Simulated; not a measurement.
Total energies of RhCl tetraphenylporphyrin (C44H28ClN4Rh) from the program at PBE0-D4/def2-SVP, gas phase (1 Eh = 27.2114 eV = 2625.5 kJ/mol). The reference geometry is relaxed at PBE-D4/def2-SVP.

```tsv
state	geometry	energy (Eh)
charge 0 singlet	reference	-2479.69393
charge 1 doublet	reference	-2479.44519
charge -1 doublet	reference	-2479.76116
charge 0 triplet	relaxed at PBE-D4/def2-SVP	-2479.66128
free C atom (triplet)	–	-37.76066
free N atom (quartet)	–	-54.47898
free H atom (doublet)	–	-0.50029
free Rh atom (quartet)	–	-110.44996
free Cl atom (doublet)	–	-459.83853
```

In the def2 sets Rh takes a core potential; there is no spin–orbit coupling. Single mean-field runs in def2-SVP are fitted with def2-universal-jkfit.

(1) Work out the vertical ionisation energy to the doublet.

(2) Work out the vertical electron affinity, to the doublet.

(3) Give the fundamental gap IE − EA, the Mulliken electronegativity (IE + EA)/2 and the hardness (IE − EA)/2.

(4) Which of the charge 0 states is lowest, and how far above it are the others?

(5) What is the binding energy per atom against free atoms?

(1) E(charge 1 doublet) − E(charge 0 singlet) = -2479.44519 − (-2479.69393) = 0.24874 Eh = 6.77 eV. For comparison, −ε of the highest occupied level is 5.75 eV at this level, 1.02 eV less.

(2) E(charge 0 singlet) − E(charge -1 doublet) = -2479.69393 − (-2479.76116) = 0.06723 Eh = 1.83 eV. The basis lacks diffuse functions, which makes affinities too small.

(3) From the values in Eh: IE − EA = 0.24874 − 0.06723 = 0.18151 Eh = 4.94 eV; (IE + EA)/2 = 4.30 eV; (IE − EA)/2 = 2.47 eV. The HOMO–LUMO gap of the same run is 3.07 eV, 1.87 eV smaller than the fundamental gap.

(4) The singlet. triplet: -2479.66128 − (-2479.69393) = 0.03265 Eh = 85.7 kJ/mol. A quintet, which d6 allows, wasn't run and may lie lower.

(5) Atoms: 44 × (-37.76066) + 4 × (-54.47898) + 28 × (-0.50029) + 1 × (-110.44996) + 1 × (-459.83853) = -2463.68157 Eh. Binding: -2463.68157 − (-2479.69393) = 16.01236 Eh = 435.72 eV, or 5.59 eV for each of 78 atoms (no zero-point energy, no counterpoise term).

Timing: 4 timed runs behind this (PBE0-D4/def2-SVP single point; inputs of 78 atoms) took 19 to 40 s of wall time each, on one NVIDIA H100 GPU, with 4 threads of AMD EPYC 7R13. Launch command: `dft run in.yaml --threads 4 --pin off --events-out ev --progress --plain --max-ram 66560MiB --backend cuda --devices 0, --max-vram 37GiB`. The hosts and some GPUs were shared with other jobs. The program was a development build.
